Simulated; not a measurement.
Program: an electronic-structure code.

Input:

```yaml
crystal:
  lattice:
    - [10.46, 0.0, 0.0]
    - [0.0, 10.46, 0.0]
    - [0.0, 0.0, 10.46]
  atoms:
    - { symbol: K, position: [0.00011169, 0.01810566, -0.01116759] }
    - { symbol: K, position: [0.49980985, -0.02221979, -0.01432531] }
    - { symbol: K, position: [0.00066306, 0.48830225, 0.01658238] }
    - { symbol: K, position: [0.00010907, 0.01813886, 0.51147649] }
    - { symbol: K, position: [0.28325496, 0.2447441, 0.25023676] }
    - { symbol: K, position: [0.50026553, 0.50455588, 0.03314199] }
    - { symbol: K, position: [0.49980534, -0.02215259, 0.51450869] }
    - { symbol: K, position: [0.7163474, 0.24489492, 0.25020918] }
    - { symbol: K, position: [0.00065474, 0.48822034, 0.48370972] }
    - { symbol: K, position: [0.23559871, 0.77205198, 0.25013253] }
    - { symbol: K, position: [0.26649337, 0.26117354, 0.7502734] }
    - { symbol: K, position: [0.50021622, 0.50439997, 0.4668028] }
    - { symbol: K, position: [0.76386478, 0.77163352, 0.25013141] }
    - { symbol: K, position: [0.73361507, 0.26140834, 0.75026653] }
    - { symbol: K, position: [0.23936499, 0.73107735, 0.75013721] }
    - { symbol: K, position: [0.76077954, 0.73094489, 0.750132] }
    - { symbol: H, position: [0.50220069, 0.37610138, 0.25038621] }
basis:
  ecutwfc: 420.0
kpoints:
  mp_grid: { grid: [2, 2, 2] }
hamiltonian:
  xc: pbe
scf:
  occupations: { method: gaussian, width: 0.05 }
  lower_state_search: "off"
  max_iter: 93
neb:
  images: 5
  f_tol: 0.05
  initial_path: linear
  max_iterations: 8
  optimiser: lbfgs
  spring: { min: 2.0, max: 10.0 }
  final_atoms:
    - { symbol: K, position: [0.01848819, -5.396e-05, -0.01140793] }
    - { symbol: K, position: [0.4883085, -0.00020066, 0.01612775] }
    - { symbol: K, position: [-0.02124022, 0.500024, -0.01388643] }
    - { symbol: K, position: [0.01831106, -5.583e-05, 0.51129816] }
    - { symbol: K, position: [0.24523155, 0.2823975, 0.24973426] }
    - { symbol: K, position: [0.50501283, 0.49990878, 0.03226569] }
    - { symbol: K, position: [0.48862017, -0.00020613, 0.48382743] }
    - { symbol: K, position: [0.77156799, 0.23573269, 0.25023323] }
    - { symbol: K, position: [-0.02181338, 0.50002388, 0.51455851] }
    - { symbol: K, position: [0.24513397, 0.71768675, 0.24970359] }
    - { symbol: K, position: [0.26169419, 0.26614434, 0.74921206] }
    - { symbol: K, position: [0.50518634, 0.49987977, 0.46798192] }
    - { symbol: K, position: [0.77168933, 0.76436693, 0.25023344] }
    - { symbol: K, position: [0.73188586, 0.23846211, 0.74983118] }
    - { symbol: K, position: [0.26161604, 0.73380651, 0.74920303] }
    - { symbol: K, position: [0.73192575, 0.76146527, 0.74982909] }
    - { symbol: H, position: [0.37475884, 0.49954736, 0.2479296] }
  order_check: true
  n_images: 5
```

Command:

```bash
$ dft run input.yaml --threads 4 --pin off --max-ram 10240MiB --backend cpu --events-out ev --progress --plain --runs-dir out
```

Q: Does this input run?

A: The program refused the input.

```
Error: YAML parse error: error: line 60 column 3: unknown field `n_images`, expected one of images, spring, climbing, order_check, relax_end_points, f_tol, exx_force_gate, max_iterations, max_displacement, density_extrapolation, optimiser, initial_path, freeze_fraction, magnetization_jump, magnetization_bend, levels_near_fermi, parallel_images, constraints, final_atoms
  --> <input>:60:3
   |
58 |     - { symbol: H, position: [0.37475884, 0.49954736, 0.2479296] }
59 |   order_check: true
60 |   n_images: 5
   |   ^ unknown field `n_images`, expected one of images, spring, climbing, order_check, relax_end_points, f_tol, exx_force_gate, max_iterations, max_displacement, density_extrapolation, optimiser, initial_path, freeze_fraction, magnetization_jump, magnetization_bend, levels_near_fermi, parallel_images, constraints, final_atoms
61 | checkpoint: { write: ck, compress: false, write_wavefunctions: fals…
```

The PBE path search behind this (17 atoms in its input) lasted 0.03 s of wall time on 4 threads of Intel Xeon Platinum 8488C (Sapphire Rapids). The host was shared, so the time is rough. The program was a development build.
